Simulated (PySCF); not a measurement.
Intended: Cl2Te, triplet, geometry from GFN2-xTB (a higher spin typed on purpose: for a closed-shell molecule this is an excited state) (core potentials on Te), PySCF with BHANDHLYP/def2-SVP.

The PySCF input:
```python
from pyscf import gto, scf, dft

mol = gto.M(
    atom='''
Te   -0.032083   -0.084506    0.738653
Cl    1.100765    1.399590   -1.195012
Cl   -1.002627   -1.141102   -1.064397
''',
    basis='def2-svp',
    ecp={'Te': 'def2-svp'},
    charge=0,
    spin=2,
    verbose=4,
)

mf = dft.UKS(mol)
mf.xc = '0.5*HF + B88, LYP'
mf.kernel()
```

The log (banner, timings and long lists left out):

```
PySCF version 2.14.0

[INPUT] verbose = 4
[INPUT] num. atoms = 3
[INPUT] num. electrons = 58
[INPUT] charge = 0
[INPUT] spin (= nelec alpha-beta = 2S) = 2
[INPUT] symmetry False subgroup None
[INPUT] Mole.unit = angstrom
[INPUT] Symbol           X                Y                Z      unit          X                Y                Z       unit  Magmom
[INPUT]  1 Te    -0.032083000000  -0.084506000000   0.738653000000 AA   -0.060628083254  -0.159693195882   1.395851871088 Bohr   0.0
[INPUT]  2 Cl     1.100765000000   1.399590000000  -1.195012000000 AA    2.080144377507   2.644841786680  -2.258245395569 Bohr   0.0
[INPUT]  3 Cl    -1.002627000000  -1.141102000000  -1.064397000000 AA   -1.894690435094  -2.156370260193  -2.011418817809 Bohr   0.0

nuclear repulsion = 220.353474343998
number of shells = 26
number of NR pGTOs = 133
number of NR cGTOs = 62
basis = def2-svp
ecp = {'Te': 'def2-svp'}

******** <class 'pyscf.dft.uks.UKS'> ********
method = UKS
initial guess = minao
damping factor = 0
level_shift factor = 0
DIIS = <class 'pyscf.scf.diis.CDIIS'>
diis_start_cycle = 1
diis_space = 8
diis_damp = 0
SCF conv_tol = 1e-09
SCF conv_tol_grad = None
SCF max_cycles = 50
direct_scf = True
direct_scf_tol = 1e-13
number electrons alpha = 30  beta = 28
XC library pyscf.dft.libxc version 7.1.2
    S. Lehtola, C. Steigemann, M. J. T. Oliveira, and M. A. L. Marques,  SoftwareX 7, 1–5 (2018)
XC functionals = 0.5*HF + B88, LYP
    A. D. Becke,  Phys. Rev. A 38, 3098 (1988)
    C. Lee, W. Yang, and R. G. Parr,  Phys. Rev. B 37, 785 (1988)
    B. Miehlich, A. Savin, H. Stoll, and H. Preuss,  Chem. Phys. Lett. 157, 200 (1989)
radial grids:
    Treutler-Ahlrichs [JCP 102, 346 (1995); DOI:10.1063/1.469408] (M4) radial grids

becke partition: Becke, JCP 88, 2547 (1988); DOI:10.1063/1.454033
pruning grids: <function nwchem_prune>
grids dens level: 3
symmetrized grids: False
atomic radii adjust function: <function treutler_atomic_radii_adjust>
small_rho_cutoff = 0
Set gradient conv threshold to 3.16228e-05
tot grids = 59720
init E= -1196.16592370028

cycle= 1 E= -1223.72077861902  delta_E= -27.6  |g|= 1.77  |ddm|= 5.95
cycle= 2 E= -1223.73836460015  delta_E= -0.0176  |g|= 1.75  |ddm|= 5.73
cycle= 3 E= -1225.70073582675  delta_E= -1.96  |g|= 0.199  |ddm|=  3.7
cycle= 4 E= -1225.73176201465  delta_E= -0.031  |g|= 0.0705  |ddm|= 0.456
cycle= 5 E= -1225.7376708687  delta_E= -0.00591  |g|= 0.0289  |ddm|= 0.16
cycle= 6 E= -1225.7397746765  delta_E= -0.0021  |g|= 0.0165  |ddm|= 0.0945
cycle= 7 E= -1225.74062061023  delta_E= -0.000846  |g|= 0.00974  |ddm|= 0.056
cycle= 8 E= -1225.7412853286  delta_E= -0.000665  |g|= 0.00425  |ddm|= 0.0874
cycle= 9 E= -1225.74133888811  delta_E= -5.36e-05  |g|= 0.00132  |ddm|= 0.0253
cycle= 10 E= -1225.74134371509  delta_E= -4.83e-06  |g|= 0.000518  |ddm|= 0.00691
cycle= 11 E= -1225.74134456931  delta_E= -8.54e-07  |g|= 0.000199  |ddm|= 0.0029
cycle= 12 E= -1225.74134470178  delta_E= -1.32e-07  |g|= 8.01e-05  |ddm|= 0.00111
cycle= 13 E= -1225.74134473696  delta_E= -3.52e-08  |g|= 4.51e-05  |ddm|= 0.00061
cycle= 14 E= -1225.74134475038  delta_E= -1.34e-08  |g|= 2e-05  |ddm|= 0.000461
cycle= 15 E= -1225.741344753  delta_E= -2.61e-09  |g|= 1.02e-05  |ddm|= 0.000217
cycle= 16 E= -1225.74134475343  delta_E= -4.28e-10  |g|= 5.84e-06  |ddm|= 7.55e-05
Extra cycle  E= -1225.74134475351  delta_E= -8.41e-11  |g|= 3.97e-06  |ddm|= 2.2e-05
converged SCF energy = -1225.74134475351  <S^2> = 2.0309776  2S+1 = 3.0205811
```

Q: Find the mistake and give the fix.

A: The exchange weights add up to more than one. The run ends without an error, but with the wrong result: -1225.74134 Eh against -1188.03314 Eh for the correct input (-37.71 Eh). Signs: functional in use 0.5*HF + B88, LYP in place of bhandhlyp; <S^2> 2.03 in place of 2.02. Mend: '0.5*HF + 0.5*B88, LYP'.
```diff
 mf = dft.UKS(mol)
-mf.xc = '0.5*HF + B88, LYP'
+mf.xc = 'bhandhlyp'
 mf.kernel()
```
